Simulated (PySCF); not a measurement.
Computed structure and properties of [La(MeCN)]3+

System: [La(MeCN)]3+ (singlet); start: template (C3v). Method: PySCF 2.14.0, RKS PBE0, La def2-SVP with ECP46, N def2-SVP, C def2-SVP, H def2-SVP; non-relativistic Hamiltonian with scalar-relativistic core potentials where named; density fitting; no spin-orbit coupling.

Input of the relaxation:

```python
mol = gto.M(atom='''
La     0.00001     0.00000    -0.89961
N     -0.00003    -0.00000     1.72039
C     -0.00004    -0.00000     2.88039
C     -0.00007    -0.00000     4.34039
H     -1.02775     0.00001     4.70367
H      0.51376    -0.89000     4.70370
H      0.51377     0.88999     4.70370''',
    basis={'La': 'def2-SVP', 'N': 'def2-SVP', 'C': 'def2-SVP', 'H': 'def2-SVP'},
    ecp={'La': 'def2-SVP'},
    charge=3, spin=0)
mf = dft.RKS(mol, xc='PBE0')
mf.grids.atom_grid = (50, 194)  # f atoms: unpruned, at least (60, 302)
mf = mf.density_fit()  # fitting sets: La def2-universal-JKFIT, N def2-universal-JKFIT, C def2-universal-JKFIT, H def2-universal-JKFIT
mf.conv_tol = 1e-08; mf.max_cycle = 55
mf.kernel(dm0)  # dm0: converged density of the start geometry
# quasi-Newton relaxation in Cartesian coordinates to a largest gradient under 0.00045 Eh/bohr, steps kept in the point group
```

Run from Python with OMP_NUM_THREADS=2; the lines above give its settings. Where DIIS fails, smearing, a level shift and second-order steps follow.
It took 12 s on 2 threads of Arm Neoverse V2 (shared host), from the converged density of the start.

Course of the relaxation:

```tsv
step	energy above end (eV)	largest force component within the symmetry (eV/Å)
0	0.5798	4.091
1	0.2618	2.039
2	0.0261	1.305
3	0.0029	0.273
4	0.0000	0.022
5	0.0000	0.011
```

Relaxed geometry (C3v):

```xyz
7

La    0.0000    0.0000   -0.6094
N     0.0000    0.0000    1.6805
C     0.0000    0.0000    2.8645
C    -0.0001    0.0000    4.2699
H    -1.0476    0.0000    4.6490
H     0.5237   -0.9072    4.6490
H     0.5237    0.9072    4.6490
```

```json
{"contact": "La1–N2 (MeCN)", "Å": "2.290"}
```

On the finer grid (75, 302):

| Item | Value |
| --- | --- |
| HOMO | -23.64 eV |
| LUMO | -18.11 eV |
| Dipole about the centre of mass | 3.60 D |
| Set of Mulliken populations of La1 outside the core potential | s 2.05, p 6.03, d 0.47, f 0.06 |
| D3(BJ) dispersion energy (not in the energies) | -0.131 eV |

```json
{"atom": "La1", "Mulliken (e)": "2.39", "Löwdin (e)": "2.26", "spin (e)": "0.00"}
{"atom": "N2", "Mulliken (e)": "-0.20", "Löwdin (e)": "-0.11", "spin (e)": "0.00"}
{"atom": "C3", "Mulliken (e)": "0.13", "Löwdin (e)": "0.39", "spin (e)": "0.00"}
{"atom": "C4", "Mulliken (e)": "-0.04", "Löwdin (e)": "-0.02", "spin (e)": "0.00"}
{"atom": "H5", "Mulliken (e)": "0.24", "Löwdin (e)": "0.16", "spin (e)": "0.00"}
{"atom": "H6", "Mulliken (e)": "0.24", "Löwdin (e)": "0.16", "spin (e)": "0.00"}
{"atom": "H7", "Mulliken (e)": "0.24", "Löwdin (e)": "0.16", "spin (e)": "0.00"}
```

A rough frequency check found all modes real, so this is a minimum.

Taking off one MeCN (charge 0, singlet; the rest: singlet) in vacuum, both parts rigid, costs 6.56 eV; the small basis without counterpoise inflates it. Parting with an electron moved from the ligand to the metal can be far cheaper, even downhill.

Rigid scan of MeCN along the line from its metal:

distance to N2 (Å), energy (eV) and a bar:
```
     1.99      0.978 ##############################
     2.09      0.380 ############
     2.19      0.083 ###
     2.29      0.000 
     2.39      0.064 ##
     2.49      0.227 #######
     2.69      0.714 ######################
```

One start shape was tried, so this needn't be the lowest isomer.
